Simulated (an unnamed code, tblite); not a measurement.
Forces on trans-Ru(SiMe3)2(CO)4 (C₁₀H₁₈O₄RuSi₂) at its PBE-D4/def2-SVP geometry. Total charge 0; singlet.

In the def2 sets Ru takes a core potential; there is no spin–orbit coupling. The xTB rows come from tblite. Single mean-field runs in def2-TZVP are fitted with def2-universal-jkfit. Another isomer (singlet) lies 0.09 eV lower at PBE0-D4/def2-TZVP; other spin states weren't run for this one.

GFN1-xTB (tblite), largest force 2.11 eV/Å:

```xyz
35
positions Å, forces eV/Å
C    -1.366   -2.717   -2.079    0.045   -0.209   -0.206
C    -2.667   -2.457    0.698   -0.145   -0.171    0.192
C    -3.322   -0.426   -1.517   -0.240    0.123   -0.125
C     3.363    0.425    1.436    0.245   -0.123    0.114
C     2.607    2.526   -0.679    0.136    0.180   -0.190
C     1.381    2.655    2.140   -0.042    0.201    0.216
C     1.258   -1.393   -0.467    0.682   -0.748   -0.247
C    -1.254    1.389    0.468   -0.685    0.750    0.253
C    -0.080   -0.685    1.806   -0.009   -0.342    0.991
C     0.085    0.677   -1.806    0.010    0.342   -0.991
O     2.013   -2.227   -0.746   -1.374    1.516    0.507
O    -2.008    2.223    0.748    1.374   -1.520   -0.511
O    -0.119   -1.087    2.892    0.070    0.730   -1.976
O     0.125    1.077   -2.892   -0.072   -0.727    1.977
Ru    0.002   -0.003    0.000    0.008   -0.005   -0.006
Si   -1.927   -1.472   -0.753    0.300    0.244    0.091
Si    1.927    1.472    0.752   -0.301   -0.243   -0.088
H    -2.231   -3.328   -2.415    0.484    0.140   -0.001
H    -0.591   -3.410   -1.692   -0.315    0.182   -0.354
H    -0.948   -2.202   -2.968   -0.139   -0.411    0.267
H    -1.916   -3.130    1.159   -0.464    0.200   -0.043
H    -3.054   -1.784    1.490    0.090   -0.457   -0.204
H    -3.512   -3.083    0.338    0.316    0.181    0.352
H    -3.746    0.293   -0.785    0.031   -0.227   -0.455
H    -2.964    0.151   -2.394   -0.354   -0.156    0.334
H    -4.147   -1.088   -1.859    0.224    0.445    0.071
H     4.182    1.090    1.785   -0.217   -0.446   -0.084
H     3.781   -0.254    0.666   -0.023    0.207    0.464
H     3.039   -0.195    2.298    0.342    0.177   -0.335
H     2.987    1.892   -1.506   -0.094    0.446    0.223
H     1.829    3.199   -1.095    0.469   -0.191    0.023
H     3.447    3.157   -0.318   -0.322   -0.175   -0.350
H     0.581    3.346    1.802    0.329   -0.189    0.339
H     1.000    2.099    3.021    0.123    0.424   -0.257
H     2.244    3.271    2.473   -0.481   -0.149    0.011
```

GFN2-xTB (tblite), largest force 1.27 eV/Å:

```
C 0.138 -0.649 -0.661
C -0.452 -0.535 0.624
C -0.751 0.386 -0.404
C 0.768 -0.387 0.368
C 0.423 0.567 -0.616
C -0.130 0.623 0.688
C 0.226 -0.254 -0.083
C -0.227 0.252 0.086
C -0.030 -0.133 0.318
C 0.029 0.135 -0.318
O -0.826 0.916 0.305
O 0.824 -0.915 -0.307
O 0.058 0.449 -1.179
O -0.057 -0.450 1.180
Ru 0.006 -0.003 -0.005
Si 0.770 0.582 0.311
Si -0.769 -0.584 -0.308
H 0.650 0.351 0.155
H -0.512 0.404 -0.325
H -0.255 -0.410 0.530
H -0.550 0.398 -0.245
H 0.216 -0.506 -0.464
H 0.557 0.385 0.347
H 0.213 -0.448 -0.535
H -0.314 -0.339 0.554
H 0.491 0.536 0.195
H -0.486 -0.538 -0.205
H -0.207 0.422 0.558
H 0.291 0.367 -0.546
H -0.213 0.483 0.489
H 0.564 -0.394 0.214
H -0.558 -0.385 -0.346
H 0.529 -0.405 0.296
H 0.231 0.435 -0.524
H -0.647 -0.357 -0.148
```

PBE-D4/def2-TZVP (unnamed code), largest force 0.58 eV/Å:

```
C 0.038 -0.078 -0.079
C -0.046 -0.061 0.087
C -0.086 0.068 -0.044
C 0.089 -0.067 0.039
C 0.041 0.064 -0.086
C -0.036 0.076 0.084
C 0.326 -0.357 -0.116
C -0.324 0.353 0.120
C -0.004 -0.157 0.458
C 0.003 0.159 -0.460
O -0.377 0.416 0.137
O 0.375 -0.414 -0.139
O 0.017 0.194 -0.531
O -0.016 -0.195 0.533
Ru 0.005 -0.001 -0.007
Si -0.145 -0.102 -0.065
Si 0.141 0.103 0.071
H 0.228 0.156 0.082
H -0.212 0.184 -0.115
H -0.111 -0.148 0.235
H -0.210 0.180 -0.116
H 0.103 -0.191 -0.207
H 0.217 0.160 0.101
H 0.109 -0.195 -0.207
H -0.105 -0.153 0.237
H 0.210 0.178 0.085
H -0.209 -0.178 -0.087
H -0.106 0.183 0.218
H 0.096 0.165 -0.232
H -0.101 0.182 0.216
H 0.217 -0.179 0.104
H -0.217 -0.161 -0.100
H 0.220 -0.184 0.102
H 0.102 0.158 -0.234
H -0.228 -0.156 -0.080
```

Wall-clock times with 35 atoms in the input: PBE-D4/def2-TZVP single point in the unnamed code, 5.5 s on one NVIDIA H100 GPU, with 2 threads of AMD EPYC 7R13. Each time covers all that its run computed. The hosts and some GPUs were shared with other jobs. The unnamed code was a development build.
